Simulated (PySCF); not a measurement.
**Finite-field polarisability of Br²⁺ (bromine, charge +2)**

[Ar] 3d10 4s2 4p3, high-spin 4S determinant. Computed with PySCF 2.14 in ANO-RCC-VTZP, with scalar relativity by spin-free X2C-1e. Frozen: [Ar] 3d10. Energy changes in a uniform field (μhartree):

| axis | F (au) | HF | MP2 | CCSD | CCSD(T) |
| --- | --- | --- | --- | --- | --- |
| x | 0.0049 | -100.745 | -99.126 | -99.069 | -99.006 |
| x | 0.0098 | -403.010 | -396.534 | -396.311 | -396.061 |

Problem. Derive α along x at CCSD(T) from the two fields.

Solution. With ΔE = −αF²/2 − γF⁴/24, α = −(16 ΔE(F) − ΔE(2F))/(6F²) = 8.247 bohr³.

Problem. And the mean polarisability at each level?

Solution. HF 8.392, MP2 8.257, CCSD 8.252, CCSD(T) 8.247 bohr³.

The basis has no added diffuse functions, which lowers α.
